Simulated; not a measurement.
All-electron atom: Pu37+ in [Kr] 4d10 4f11. All-electron calculation, Dirac Kohn-Sham, PBE, spin-unpolarised, spherical densities, finite nucleus; open shells fill j = l - 1/2 first; Fermi nuclear charge, rms radius 5.8948 fm. Program: a radial shooting solver on a logarithmic mesh with Libxc functionals.

Radial electron density D(r) = 4 pi r^2 rho(r):

```
   r/bohr * D(r) (the largest magnitude, 182, reaches the edge; | marks zero)
 0.001406 |           *
 0.001585 |             *
 0.001787 |               *
 0.002015 |                 *
 0.002272 |                   *
 0.002562 |                      *
 0.002911 |                         *
 0.003283 |                            *
 0.003701 |                               *
 0.004173 |                                  *
 0.004705 |                                    *
 0.005305 |                                       *
 0.005981 |                                         *
 0.006744 |                                          *
 0.007604 |                                           *
 0.008642 |                                            *
 0.009744 |                                           *
  0.01099 |                                          *
  0.01239 |                                         *
  0.01397 |                                       *
  0.01575 |                                      *
  0.01775 |                                      *
  0.02002 |                                      *
  0.02257 |                                        *
  0.02565 |                                           *
  0.02892 |                                               *
  0.03261 |                                                   *
  0.03677 |                                                     *
  0.04146 |                                                      *
  0.04674 |                                                     *
   0.0527 |                                                  *
  0.05942 |                                              *
    0.067 |                                            *
  0.07614 |                                            *
  0.08585 |                                              *
   0.0968 |                                                 *
   0.1091 |                                                    *
   0.1231 |                                                   *
   0.1387 |                                               *
   0.1564 |                                         *
   0.1764 |                                  *
   0.1989 |                               *
    0.226 |                               *
   0.2548 |                                 *
   0.2873 |                                  *
    0.324 |                                *
   0.3653 |                          *
   0.4118 |                  *
   0.4643 |           *
   0.5236 |     *
   0.5903 |  *
   0.6709 |*
   0.7564 *
   0.8529 *
   0.9616 *
    1.084 *
```

D(r) has 4 maxima, at r = 0.00850, 0.0408, 0.115, 0.285 bohr, and minima at 0.0176, 0.0726, 0.209 bohr, inside which lie 2.09, 10.92, 30.43 electrons.

Run time: the calculation behind this took 0.13 s of wall time on one thread (processor not recorded).
